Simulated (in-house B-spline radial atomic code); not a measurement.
Orbital energies and mean radii along the 28-electron series, configuration [Ar] 3d10. The effective charge is n√(-2ε), a non-relativistic measure. Computed with a B-spline radial code for spherical atoms: Dirac-Hartree-Fock, average of the configuration, finite nuclei.

| ion | Z | energy of 3d5/2 (Eh) | mean radius of 3d5/2 (bohr) | energy of 3d3/2 (Eh) | mean radius of 3d3/2 (bohr) | effective charge of 3d5/2 |
| --- | --- | --- | --- | --- | --- | --- |
| Hg52+ | 80 | -186.08 | 0.16133 | -189.73 | 0.15693 | 57.874 |
| Tl53+ | 81 | -192.62 | 0.15882 | -196.5 | 0.15437 | 58.883 |
| Pb54+ | 82 | -199.28 | 0.15639 | -203.39 | 0.1519 | 59.893 |
| Bi55+ | 83 | -206.06 | 0.15403 | -210.41 | 0.14949 | 60.902 |
| Po56+ | 84 | -212.94 | 0.15174 | -217.55 | 0.14715 | 61.911 |
| At57+ | 85 | -219.94 | 0.14952 | -224.82 | 0.14488 | 62.92 |
| Rn58+ | 86 | -227.05 | 0.14736 | -232.21 | 0.14268 | 63.929 |
| Fr59+ | 87 | ? | ? | ? | ? | ? |
| Ra60+ | 88 | ? | ? | ? | ? | ? |
| Ac61+ | 89 | ? | ? | ? | ? | ? |
| Th62+ | 90 | -256.61 | 0.13929 | -263.01 | 0.13442 | 67.964 |
| Pa63+ | 91 | -264.29 | 0.13741 | -271.02 | 0.13249 | 68.972 |
| U64+ | 92 | -272.07 | 0.13557 | -279.16 | 0.13061 | 69.981 |
| Np65+ | 93 | -279.97 | 0.13379 | -287.43 | 0.12877 | 70.989 |
| Pu66+ | 94 | -287.98 | 0.13204 | -295.83 | 0.12698 | 71.998 |

Question: Fill in the row of Fr59+.

Answer: energy of 3d5/2 (Eh): -234.27; mean radius of 3d5/2 (bohr): 0.14525; energy of 3d3/2 (Eh): -239.72; mean radius of 3d3/2 (bohr): 0.14053; effective charge of 3d5/2: 64.938.

Question: Fill in the row of Ra60+.

Answer: energy of 3d5/2 (Eh): -241.61; mean radius of 3d5/2 (bohr): 0.14321; energy of 3d3/2 (Eh): -247.36; mean radius of 3d3/2 (bohr): 0.13844; effective charge of 3d5/2: 65.946.

Question: Fill in the row of Ac61+.

Answer: energy of 3d5/2 (Eh): -249.05; mean radius of 3d5/2 (bohr): 0.14122; energy of 3d3/2 (Eh): -255.12; mean radius of 3d3/2 (bohr): 0.1364; effective charge of 3d5/2: 66.955.

Question: How does the screening of 3d5/2 change?

Answer: Z less the effective charge goes from 22.13 at Z = 80 to 22.00 at Z = 94; as the effective charge is taken from the energy by the non-relativistic formula, relativistic binding enters this too.

Cost: 15 timed runs behind this took 0.35 to 0.84 s of wall time each (median 0.55 s), on one thread (processor not recorded).
